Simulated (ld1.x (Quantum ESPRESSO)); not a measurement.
## Pseudopotential generation for Ac: ultrasoft, PBE, fully relativistic.

- Element: actinium (Ac)
- Generator: ld1.x (Quantum ESPRESSO) 7.5
- Type: ultrasoft
- Functional: PBE
- Relativity: fully relativistic
- Frozen core: [Xe] 4f14 5d10
- Valence charge: 11
- Reference configuration: 6s2 6p6 6d2 7s1 7p0
- Partial waves: 6s (bound): rcut 2.05, rcutus 2.35 bohr; 7s (bound): rcut 2.05, rcutus 2.35 bohr; 6p (bound): rcut 2.55, rcutus 2.90 bohr; 7p (bound, empty): rcut 2.55, rcutus 2.90 bohr; 6d (bound): rcut 3.10, rcutus 4.10 bohr; 6d channel at 1.35 Ry: rcut 3.10, rcutus 4.10 bohr; 5f channel at 0.35 Ry: rcut 3.05, rcutus 4.15 bohr; 5f channel at 2.7 Ry: rcut 3.05, rcutus 4.15 bohr
- Local potential: all-electron potential smoothed inside 3.70 bohr (lloc = -1)
- Core correction: Bessel-smoothed model core inside 1.55 bohr
- Augmentation charge: built from norm-conserving waves at rcut, not smoothed further

Open shells are filled in proportion to 2j + 1 (rel_dist='average').

All-electron outer shells of the reference configuration (PBE, scalar-relativistic, ld1.x):

```json
{"shell": "5p", "level (eV)": "-174.31", "outermost node (bohr)": "0.43", "outermost maximum (bohr)": "0.75"}
{"shell": "5d", "level (eV)": "-79.30", "outermost node (bohr)": "0.45", "outermost maximum (bohr)": "0.86"}
{"shell": "6s", "level (eV)": "-39.77", "outermost node (bohr)": "0.84", "outermost maximum (bohr)": "1.47"}
{"shell": "6p", "level (eV)": "-19.40", "outermost node (bohr)": "0.95", "outermost maximum (bohr)": "1.75"}
{"shell": "7s", "level (eV)": "-3.64", "outermost node (bohr)": "1.91", "outermost maximum (bohr)": "3.81"}
{"shell": "6d", "level (eV)": "-1.84", "outermost node (bohr)": "1.17", "outermost maximum (bohr)": "2.68"}
{"shell": "7p", "level (eV)": "-1.06", "outermost node (bohr)": "2.42", "outermost maximum (bohr)": "5.47"}
```

Is the overlap operator S = 1 + Σ q|β⟩⟨β| positive definite (Bessel basis up to 400 Ry)?

Barely: its lowest eigenvalue is 0.008 (f7/2 channel).

Its largest configuration-test error is -1098 meV (6s2 6p6 6d1 7s2 7p0), which is poor. Test run stopped at test 3 of 7 (negative rho).

A Bessel basis up to 400 Ry misses an occupied level by 0.32 Ry, so cutoffs and ghosts were not judged. The potential misses its own reference levels by up to 0.7 eV.

Timing: the calculation behind this took 2.7 s on one thread (processor not recorded).
